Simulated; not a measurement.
Program: an electronic-structure code. Geometries: PBE0-D4/def2-TZVP. ΔE: electronic, gas phase. CCSD(T)/CBS adds triple-zeta CCSD(T) − MP2 to the extrapolated MP2 energy (def2 sets, frozen cores). DFT in def2-TZVPP. def2 core potentials past Kr. For Ge, Sn outer-core shells are correlated without core-valence functions, which leaves a few kJ/mol of doubt a bond. Scalar relativity is left out up to krypton.

Consider the redistribution: `[CH3][Sn]([CH3])([CH3])[Cl]` + `F[SiH](Cl)[GeH3]` → `[CH3][SnH]([CH3])[CH3]` + `F[Si](Cl)(Cl)[GeH3]`.

| level | ΔE (eV) |
| --- | --- |
| B2PLYP | 0.14 |
| LC-ωPBE | 0.09 |
| CCSD(T)/def2-TZVPP | 0.10 |
| HF/CBS(def2) | 0.27 |

What does CCSD(T)/CBS give? (An estimate is asked.)

Computed: +0.14 eV. The listed levels differ from it by 0.00, -0.05, -0.04, 0.13 eV.

Largest T1 diagnostic among the species: 0.012.

Leaving LDA and LC-ωPBE aside and taking each functional with its dispersion term where it has one, the values, not all of them listed here, spread over 0.11 eV, from B97M-V to BHLYP-D4. LDA lies −0.11 eV from PBE without D4. In def2-TZVPP, CCSD(T) changes the Hartree–Fock value by −0.16 eV (the triples alone add −0.02 eV) and MP2 changes it by −0.16 eV.

CCSD(T)/CBS has its own doubt, a few kJ/mol and more with outer-core shells, so smaller differences from it don't rank the levels.

Wall-clock times of runs on species here: PBE0-D4/def2-TZVP vibrational analysis (4 runs), 74 s to 3.5 min each. They ran on 2 to 4 threads of AMD EPYC 7R13 or Arm Neoverse V2 (where recorded), plus one NVIDIA H100 GPU for one of the runs. Some shared hosts and GPUs; development build.
